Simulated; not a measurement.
Reaction (ligand exchange at the Sn–F bond): `[CH3][SnH]([F])[Cl]` + NH₃ → `[CH3][SnH]([NH2])[Cl]` + H–F

Program: an electronic-structure code. Geometries: PBE0-D4/def2-TZVP. ΔE: electronic, gas phase. CCSD(T)/CBS is the MP2 limit (def2-TZVPP, def2-QZVPP) plus CCSD(T) − MP2 in def2-TZVPP, frozen cores. This one scheme is used for every species. DFT in def2-TZVPP. def2 core potentials past Kr. For Sn outer-core shells are correlated without core-valence functions, which leaves a few kJ/mol of doubt a bond. Each species was taken in one conformer, which may not be the lowest.

```tsv
level	ΔE (kJ/mol)
r2SCANh	73.7
BHLYP	75.7
```

(1) What does CCSD(T)/CBS give? (An estimate is asked.)

(2) What do rigid-rotor, harmonic-oscillator terms from PBE0-D4/def2-TZVP frequencies (298.15 K, 1 bar) make of the CCSD(T)/CBS value? (Estimate.)

Largest T1 diagnostic among the species: 0.012.

Results:

(1) The program gave: +61.5 kJ/mol. The listed levels differ from it by 12.2, 14.2 kJ/mol.

(2) The program gave: ΔZPE = -5.6 kJ/mol, ΔH = +57.6 kJ/mol, ΔS = 0 J/(mol·K), ΔG = +57.6 kJ/mol.

At CCSD(T), def2-SVP lies +10.9 kJ/mol from the extrapolated value and def2-TZVPP −2.1 kJ/mol. From BLYP to BHLYP (50 % exact exchange), in def2-TZVPP and without D4, ΔE moves by −8.1 kJ/mol.

CCSD(T)/CBS has its own doubt, a few kJ/mol and more with outer-core shells, so smaller differences from it don't rank the levels.

Wall times of runs on species here (2 to 10 atoms): PBE0-D4/def2-TZVPP single point (4 runs), 0.15 to 2.8 s each; PBE0-D4/def2-TZVP vibrational analysis (4 runs), 1.2 s to 2.7 min each. They ran on 2 to 4 threads of various AMD EPYC, Arm Neoverse and Intel Xeon processors (where recorded). Some hosts were shared with other jobs. The program was a development build.
